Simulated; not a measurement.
Basis sets compared for W(C6H5NMe2)(CO)3 (C11H11NO3W). The state is a singlet with charge 0. Geometry PBE-D4/def2-SVP. The program on 2 threads of AMD EPYC 7R13 on a shared host and a share (18 GiB) of an NVIDIA H100 80GB HBM3; times are rough, and most runs start from earlier orbitals.

```xyz
27

W    -1.3572   -0.4944   -0.6152
C     0.9648   -0.1098    0.2271
N     1.4979    0.9760    0.8780
C     1.8809    2.1519    0.1108
C     1.2115    1.1609    2.2935
C     0.9526   -0.1892   -1.2166
C     0.4331   -1.3425   -1.8784
C    -0.0823   -2.4533   -1.1469
C    -0.1792   -2.3273    0.2682
C     0.3371   -1.1852    0.9563
H     2.6093    1.8905   -0.6820
H     1.0055    2.6546   -0.3602
H     2.3749    2.8744    0.7852
H     1.7339    2.0665    2.6506
H     1.5824    0.3052    2.8933
H     0.1218    1.2860    2.4881
H     1.3473    0.6312   -1.8241
H     0.4584   -1.3750   -2.9768
H    -0.4657   -3.3422   -1.6638
H    -0.6358   -3.1341    0.8588
H     0.2552   -1.1487    2.0470
C    -1.7280    1.3363    0.0379
O    -1.8142    2.4295    0.4614
C    -3.0555   -1.1168    0.1983
O    -4.0328   -1.5302    0.6964
C    -2.4127   -0.1067   -2.2468
O    -3.0032    0.0922   -3.2400
```

In the def2 sets W takes a core potential; there is no spin–orbit coupling. Single mean-field runs in def2-TZVP are fitted with def2-universal-jkfit.

```tsv
level	functions	energy (Eh)	HOMO (eV)	LUMO (eV)	wall time
PBE-D4/def2-SVP	297	-772.1483	-4.73	-2.13	3.9 s
PBE0-D4/def2-SVP	297	-772.1000	-5.63	-1.43	3.9 s
```

Task: Estimate the rows for PBE-D4/def2-TZVP, PBE0-D4/def2-TZVP.

Result: 
| level | functions | energy (Eh) | HOMO (eV) | LUMO (eV) | wall time |
| --- | --- | --- | --- | --- | --- |
| PBE-D4/def2-TZVP | 571 | -772.9462 | -4.82 | -2.24 | 4.9 s |
| PBE0-D4/def2-TZVP | 571 | -772.8960 | -5.66 | -1.48 | 3.9 s |
